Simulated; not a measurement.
Computed with an electronic-structure code on PBE0-D4/def2-TZVP structures; ΔE is electronic, products minus reactants. CCSD(T)/CBS adds triple-zeta CCSD(T) − MP2 to the extrapolated MP2 energy (def2 sets, frozen cores). This one scheme is used for every species. DFT in def2-TZVPP. For Ga outer-core shells are correlated without core-valence functions, which leaves a few kJ/mol of doubt a bond. Scalar relativity is left out up to krypton.

Reaction (formal exchange of groups at the Si–Ga bond): `[CH3][Ga]([F])[SiH3]` + `ClCCl` → `[SiH3]C(Cl)Cl` + `[CH3][GaH][F]`

```
        level  ΔE (kJ/mol)
       PBE-D4         40.3
HF/def2-TZVPP         31.3
```

Question: What does CCSD(T)/CBS give? (Estimate.)

Answer: Computed: +30.1 kJ/mol. The listed levels differ from it by 10.2, 1.2 kJ/mol.

Largest T1 diagnostic among the species: 0.014.

The D4 term adds −5.3 kJ/mol with B3LYP and −2.5 kJ/mol with PBE0; it sums over pairs of atoms, weighted by their polarisabilities, and B3LYP, whose exchange is more repulsive, gets the larger term. Leaving LDA and LC-ωPBE aside and taking each functional with its dispersion term where it has one, the values, not all of them listed here, spread over 13.6 kJ/mol, from ωB97M-V to PBE-D4. LDA lies −9.5 kJ/mol from PBE without D4. From BLYP to BHLYP (50 % exact exchange), in def2-TZVPP and without D4, ΔE moves by −6.7 kJ/mol.

B3LYP here is the variant with VWN-RPA as its local correlation; programs differ in this.

CCSD(T)/CBS has its own doubt, a few kJ/mol and more with outer-core shells, so smaller differences from it don't rank the levels.

Wall times of runs on species here (5 to 10 atoms): PBE-D4/def2-TZVPP single point (4 runs), 1.2 to 2.5 s each; PBE0-D4/def2-TZVPP single point (4 runs), 1.3 to 3.2 s each; PBE0-D4/def2-TZVP relaxation (4 runs), 8.5 to 19 s each; PBE0-D4/def2-TZVP vibrational analysis (4 runs), 12 s to 2.2 min each. They ran on 2 to 4 threads of Arm Neoverse N1 or Intel Xeon 6975P-C (where recorded). Some hosts were shared, so the times are rough. The program was a development build.
